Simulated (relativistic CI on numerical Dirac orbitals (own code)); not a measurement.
Radial Dirac CI calculation of Re+: levels, rates and radial parameters.

Command:

```sh
python run_levels.py task.json out
```

Input:

```
atom Re  Z=75  charge=1  electrons=74
nucleus A=187  rms_radius_fm=5.3698
hamiltonian dirac-coulomb  breit=on  qed=on  c_scale=1
orbitals kli  potential=per-configuration
slater_scale 0.85
correlation p86
mixing on
configurations
  [Xe] 4f14 5d5 6s
  [Xe] 4f14 5d4 6s2
  [Xe] 4f14 5d6
  [Xe] 4f14 5d4 6s 6p
  [Xe] 4f14 5d5 6p
  [Xe] 4f14 5d5 6d
  [Xe] 4f14 5d3 6s 6p2
  [Xe] 4f14 5d3 6s2 6p
  [Xe] 4f14 5d5 6f
  [Xe] 4f14 5d4 5f 6s
  [Xe] 4f14 5d5 7s
  [Xe] 4f14 5d4 5g 6s
  [Xe] 4f14 5d4 6p2
  [Xe] 4f14 5d5 7p
  [Xe] 4f14 5d4 6s 7p
  [Xe] 4f14 5d4 6s 7s
  [Xe] 4f14 5d5 5f
  [Xe] 4f14 5d5 8s
  [Xe] 4f14 5d3 6s2 6d
  [Xe] 4f14 5d4 6s 8s
  [Xe] 4f14 5d4 6s 6d
  [Xe] 4f14 5d5 7d
  [Xe] 4f14 5d5 8p
  [Xe] 4f14 5d4 6s 7d
  [Xe] 4f14 5d4 6s 8p
  [Xe] 4f14 5d5 9s
  [Xe] 4f14 5d3 6s 6d2
  [Xe] 4f14 5d5 5g
  [Xe] 4f14 5d4 6s 6f
  [Xe] 4f14 5d4 6s 9s
  [Xe] 4f14 5d5 8d
  [Xe] 4f14 5d3 5f 6s 6p
  [Xe] 4f14 5d5 9p
  [Xe] 4f14 5d3 5f 6s2
  [Xe] 4f14 5d4 6s 8d
  [Xe] 4f14 5d4 6s 9p
  [Xe] 4f14 5d4 6p 6d
  [Xe] 4f14 5d4 7s2
  [Xe] 4f14 5d4 6p 6f
  [Xe] 4f14 5d4 5g 6p
end
```

Hardware: one thread of Intel Xeon 6975P-C, on a shared host. Rates were computed among at most 60 levels.

Q: How large is the problem, and how long does it take?

A: 20262 determinants at the lowest M give 20262 levels; 425 SCF iterations in all; about 34 s of CPU and 1.5 GiB at the peak.
